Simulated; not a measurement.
Values are calculated unless marked as measured or tabulated.
The mendelevium ion Md78+, configuration [Ar] 3d5. Level of theory: Dirac Kohn-Sham, BLYP, spin-unpolarised, spherical densities, finite nucleus; open shells fill j = l - 1/2 first; Fermi nuclear charge, rms radius 5.89 fm (estimated from 0.836 A^(1/3) + 0.57 fm) (a radial shooting solver on a logarithmic mesh with Libxc functionals). Some entries of the table are withheld. Estimate them.

orbital,occ.,eigenvalue (eV),r(max) (bohr),<1/r> (bohr^-1)
1s1/2,2,-152231.7,0.006777,146.4
2s1/2,2,-34537.26,0.04174,(1)
2p1/2,2,-33715.17,(2),38.14
2p3/2,4,-27495.35,(3),25.56
3s1/2,2,-13066.86,0.1163,14.26
3p1/2,2,(4),0.1066,14.19
3p3/2,4,(5),0.1251,10.79
3d3/2,4,-10637.17,0.09457,10.64
3d5/2,1,-10317.45,0.09929,10.03
4s1/2,0,(6),0.2393,7.042
4p1/2,0,-6563.449,(7),6.994
4p3/2,0,-5965.687,(8),5.703

Answer. 
(1) 2s1/2 <1/r> (bohr^-1): 38.08
(2) 2p1/2 r(max) (bohr): 0.02883
(3) 2p3/2 r(max) (bohr): 0.03894
(4) 3p1/2 eigenvalue (eV): -12722.90
(5) 3p3/2 eigenvalue (eV): -11118.32
(6) 4s1/2 eigenvalue (eV): -6715.265
(7) 4p1/2 r(max) (bohr): 0.2320
(8) 4p3/2 r(max) (bohr): 0.2597

Run time: the run behind this took 0.07 s on one thread (processor not recorded).
